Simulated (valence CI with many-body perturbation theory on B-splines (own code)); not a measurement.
## A CI+MBPT run for Lv LI

Computed by configuration interaction combined with many-body perturbation theory (CI+MBPT): six valence electrons over a frozen Dirac-Fock core [Kr] 4d10 4f14, a basis of 9 s, 9 p, 8 d, 6 f, 3 g, 1 h functions for each j, with the one-electron correlation potential Σ1 (screened to all orders), the two-electron term Σ2, the three-electron term Σ3, Breit, model QED; selected single and double excitations, second order for the rest, scaled by the run's own slope (own B-spline code, finite nucleus).

Command, and the settings that its task file holds:

```sh
python run_cv.py task.json out
```

```
atom Lv  Z=116  mass_number=293  rms_radius_fm=6.1226
core [Kr] 4d10 4f14
valence 5s2 5p4
avg = 1
basis = M
breit = 1
cap = 60000
capref = 1200
cscale = 1
de = 0.0
dress = 0
eps = 2e-08
extrap = 1
h = 0.27
hh = 1
l2 = 3
lcore = 6
maxit = 60
n2 = 5
natural = 1
nlev = 35
nno = [5, 5, 5, 4, 2, 1]
nroot = 26
nsp = [4, 4, 3, 2, 1, 0]
pt2 = 1
qed = 1
rpa = 1
s1 = 1
s2 = 1
s3 = 1
screen = 1
tol = 2e-05
whole = 1
```

It took 9.1 min on 1 thread of Intel(R) Xeon(R) Processor @ 2.30GHz, on a shared host.

Log. The first blocks belong to the next ion, which gives the ionisation energy. Fields: 2J, parity (1 odd), roots, reference size, generating configurations, candidates as configurations/state functions, variational space P, stored matrix elements, Davidson steps; e2 is the range of second-order energies in hartree. The first line gives the box (bohr), its intervals, the orbitals and the steps of their self-consistent field. Window is the range of levels sought, series limit the energy at which the first omitted orbital would enter, core excitation an estimate of the first excitation out of the core, left out the lowest levels not solved, and shifts from estimates the range by which levels moved from their first estimate, all in cm⁻¹.

```
rmax 3.7 intervals 57 orbitals 63 references ['5s2 5p4', '5s2 5p3 5d', '5s 5p5', '5s2 5p3 5f', '5s2 5p2 5d2'] scf 5 t 1.4
2J=3 par=1 roots 2 ref 46 generators 2 cand 6150/25885 P 1575/5995 nnz 5.2e+06 it 5
2J=3 par=1 roots 2 ref 46 generators 9 cand 19806/199749 P 3710/16317 nnz 3.3e+07 it 5
   second order: generators 18 cand 36049/447508 e2 -0.00009 -0.00005
reference levels 542, estimated 47, window 3231575 1/cm; series limit 9500479, core excitation 4039468
2J=4 par=0 roots 4 ref 56 generators 8 cand 33385/470692 P 2339/11999 nnz 9.2e+06 it 5
2J=4 par=0 roots 4 ref 56 generators 22 cand 62622/1608819 P 7966/59999 nnz 2.2e+08 it 6
   second order: generators 42 cand 98160/2886918 e2 -0.00060 -0.00014
2J=0 par=0 roots 3 ref 19 generators 6 cand 24990/112226 P 5166/11997 nnz 8.3e+06 it 5
2J=0 par=0 roots 3 ref 19 generators 15 cand 47617/321727 P 7508/18987 nnz 1.7e+07 it 5
   second order: generators 38 cand 88893/661670 e2 -0.00021 -0.00006
2J=4 par=1 roots 3 ref 66 generators 6 cand 23059/347597 P 1924/11998 nnz 1.2e+07 it 5
2J=4 par=1 roots 3 ref 66 generators 14 cand 49157/1173407 P 6619/57958 nnz 2.6e+08 it 6
   second order: generators 28 cand 74144/2238979 e2 -0.00060 -0.00039
2J=0 par=1 roots 2 ref 19 generators 3 cand 12819/54098 P 3801/11997 nnz 1.4e+07 it 5
2J=0 par=1 roots 2 ref 19 generators 14 cand 41507/271187 P 6576/22147 nnz 4e+07 it 5
   second order: generators 20 cand 53274/445415 e2 -0.00018 -0.00007
2J=2 par=1 roots 3 ref 51 generators 7 cand 26684/294688 P 2497/11996 nnz 1.1e+07 it 5
2J=2 par=1 roots 3 ref 51 generators 18 cand 53599/874851 P 8387/58084 nnz 2.3e+08 it 6
   second order: generators 34 cand 76288/1408884 e2 -0.00037 -0.00016
2J=6 par=1 roots 3 ref 66 generators 4 cand 16778/256060 P 1818/11999 nnz 1.3e+07 it 5
2J=6 par=1 roots 3 ref 66 generators 18 cand 61901/1811890 P 5522/53558 nnz 2.2e+08 it 5
   second order: generators 33 cand 81732/3015185 e2 -0.00153 -0.00061
2J=8 par=1 roots 2 ref 56 generators 2 cand 12774/170542 P 1675/11997 nnz 1.4e+07 it 5
2J=8 par=1 roots 2 ref 56 generators 13 cand 52064/1554152 P 5096/52061 nnz 2.3e+08 it 5
   second order: generators 26 cand 76139/3024679 e2 -0.00085 -0.00046
2J=2 par=0 roots 2 ref 37 generators 4 cand 21686/238748 P 2455/11999 nnz 1.1e+07 it 5
2J=2 par=0 roots 2 ref 37 generators 16 cand 53995/981272 P 6018/38784 nnz 1.2e+08 it 5
   second order: generators 29 cand 77826/1593046 e2 -0.00026 -0.00019
2J=6 par=0 roots 1 ref 45 generators 4 cand 22856/333475 P 1581/11999 nnz 1.6e+07 it 5
2J=6 par=0 roots 1 ref 45 generators 9 cand 41062/1198532 P 4038/40506 nnz 2e+08 it 5
   second order: generators 18 cand 58429/1910329 e2 -0.00042 -0.00042
2J=8 par=0 roots 1 ref 35 generators 3 cand 17008/228824 P 1958/11979 nnz 1.5e+07 it 5
2J=8 par=0 roots 1 ref 35 generators 8 cand 35964/956219 P 5113/44962 nnz 2e+08 it 5
   second order: generators 20 cand 59266/1941705 e2 -0.00045 -0.00045
left out: unestimated 4701659, estimated 3760308, shifts from estimates -140 to 32
operators 8.0
```

The Davidson iterations converged.

The last digits are not significant, and no measured levels were compared; by estimate large intervals hold to a few tenths of a per cent, small ones and those within an open d or f shell to about a per cent. The list stops below the first excitations out of the core. The start configuration was taken from a lighter ion of the sequence.

```yaml
Valence_energy: -579.3269 hartree
Ionisation_energy: 2224.7 eV
Reference_configurations_for_the_orbitals: 5s2 5p4, 5s2 5p3 5d, 5s 5p5, 5s2 5p3 5f, 5s2 5p2 5d2
Radial_orbitals: 63
Box_radius: 3.695 bohr
Largest_variational_space: 59999
Lowest_levels: (5s^2 5p1/2^2 5p3/2^2) J=2 0.000, (5s^2 5p1/2^2 5p3/2^2) J=0 0.610, (5s^2 5p1/2^2 5p3/2 5d3/2) J=2 13.357, (5s^2 5p1/2^2 5p3/2 5d3/2) J=0 13.538, (5s^2 5p1/2^2 5p3/2 5d3/2) J=1 13.624, (5s^2 5p1/2^2 5p3/2 5d3/2) J=3 13.641, (5s^2 5p1/2^2 5p3/2 5d5/2) J=4 17.432, (5s^2 5p1/2^2 5p3/2 5d5/2) J=2 17.771, (5s^2 5p1/2^2 5p3/2 5d5/2) J=3 18.444, (5s^2 5p1/2^2 5p3/2 5d5/2) J=1 18.696, (5s^2 5p1/2 5p3/2^3) J=1 24.861, (5s^2 5p1/2 5p3/2^3) J=2 25.119, (5s^2 5p1/2^2 5d3/2^2) J=2 26.932, (5s^2 5p1/2^2 5d3/2^2) J=0 27.540 Ry
```

Levels are named by their leading jj configuration (3d3/2^4 stands for four electrons in 3d with j = 3/2), which in mixed levels can hold well under half, so a name can repeat and another be missing.
